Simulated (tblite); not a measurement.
C3H11B2N.
Numbering: `[BH2:1][CH2:2][BH:3][N:4]([CH3:5])[CH3:6]` (hydrogens: H7, H8 on B1; H9, H10 on C2; H11 on B3; H12, H13, H14 on C5; H15, H16, H17 on C6)

Geometry (GFN2-xTB, Å), atoms numbered from 1 in this order:
```
atom  x, y, z in Å
B1     2.4692    0.3046   -0.0094
C2     1.6097   -0.7304    0.7696
B3     0.2772   -0.9408   -0.1030
N4    -0.8118   -0.0913   -0.0309
C5    -2.0295   -0.3009   -0.7834
C6    -0.9002    1.1056    0.7754
H7     3.1847   -0.0457   -0.8691
H8     2.3846    1.4529    0.2178
H9     1.3434   -0.4010    1.7735
H10    2.1011   -1.6985    0.8524
H11    0.2071   -1.8536   -0.8384
H12   -2.2225    0.5490   -1.4462
H13   -1.9477   -1.2022   -1.3843
H14   -2.8856   -0.4034   -0.1085
H15   -1.7379    1.0326    1.4777
H16   -1.0676    1.9804    0.1387
H17    0.0189    1.2547    1.3313
```

Computed values, GFN2-xTB/tblite, gas phase, harmonic and unscaled. Errors from tens to a few hundred cm⁻¹ against measured bands are possible. Modes of hydrogen on boron can be 10 to 20 % off. One conformer, not necessarily the lowest.

Harmonic wavenumbers (cm⁻¹): 90.2, 104.4, 156.6, 174.5, 221.1, 252.2, 273.1, 362.4, 416.8, 468.5, 709.1, 734.6, 789.5, 835.0, 930.6, 961.6, 1012.0, 1045.4, 1063.3, 1088.1, 1089.2, 1098.3, 1138.8, 1167.9, 1218.1, 1222.6, 1408.6, 1416.1, 1462.4, 1473.3, 1484.2, 1486.6, 1502.6, 1524.4, 2593.8, 2605.0, 2632.3, 2923.1, 2924.9, 2946.9, 2953.7, 2984.2, 3001.4, 3050.8, 3076.4.

A = 6476, B = 2118, C = 1847 MHz; mass 83.108 u (most abundant isotopes); point group C1, symmetry number 1.

Zero-point energy?

Half the sum of the wavenumbers: 31037 cm⁻¹ = 371.29 kJ/mol.

What is S at 350 K and 1 bar for an ideal gas of classical rigid rotors and harmonic oscillators?

Translation 167.31, rotation 114.72, vibration 109.45: S = 391.5 J/(mol K).

And Cp and H(350 K) − H(0)?

Cp = 153.35 J/(mol K), of which vibrations give 120.10 (their classical limit is 45 R = 374.2); H(350 K) − H(0) = 32.65 kJ/mol without the zero-point energy, 21.01 from vibrations.

Which modes carry the vibrational entropy at 350 K?

90.2 cm⁻¹: 16.61; 104.4 cm⁻¹: 15.41; 156.6 cm⁻¹: 12.12; 174.5 cm⁻¹: 11.25; 221.1 cm⁻¹: 9.39; 252.2 cm⁻¹: 8.38 J/(mol K); the other 39 give 36.29 together.

Blend soft modes into free rotors: weight 1/[1 + (100 cm⁻¹/ν̃)⁴] for the oscillator and the rest for a rotor with moment μB/(μ + B), μ = h/(8π²ν), B = 10⁻⁴⁴ kg m². What vibrational entropy results?

105.69 J/(mol K) in place of 109.45, which changes −T·S at 350 K by +1.31 kJ/mol.

How do the functions run with temperature in this model?

| T (K) | S (J/(mol K)) | Cp (J/(mol K)) | H − H(0) (kJ/mol) | G − H(0) (kJ/mol) | ln q(vib) |
| --- | --- | --- | --- | --- | --- |
| 100 | 262.3 | 70.0 | 4.80 | -21.43 | 0.87 |
| 200 | 321.4 | 102.8 | 13.51 | -50.77 | 2.85 |
| 300 | 369.2 | 135.9 | 25.42 | -85.35 | 4.91 |
| 500 | 454.5 | 201.2 | 59.35 | -167.89 | 9.04 |
| 800 | 565.0 | 268.9 | 130.67 | -321.30 | 15.08 |
| 1000 | 628.4 | 299.3 | 187.64 | -440.76 | 18.89 |

q(vib) and H(0) count from the zero-point level.

What must be added to the electronic energy to get the Gibbs energy at 350 K and 1 bar?

ZPE + [H(350 K) − H(0)] − T·S = 371.29 + 32.65 − 137.02 = 266.92 kJ/mol.

Hindered rotation and anharmonicity are outside this model. Other conformers, if any are populated, would add a mixing term that is left out. The structure is chiral; the term R ln 2 for an equal mix with its mirror image is left out.

The GFN2-xTB harmonic vibrations run behind this (17 atoms in its input) took 0.41 s of wall time on one thread of Arm Neoverse V1. The host was shared, so the time is rough.
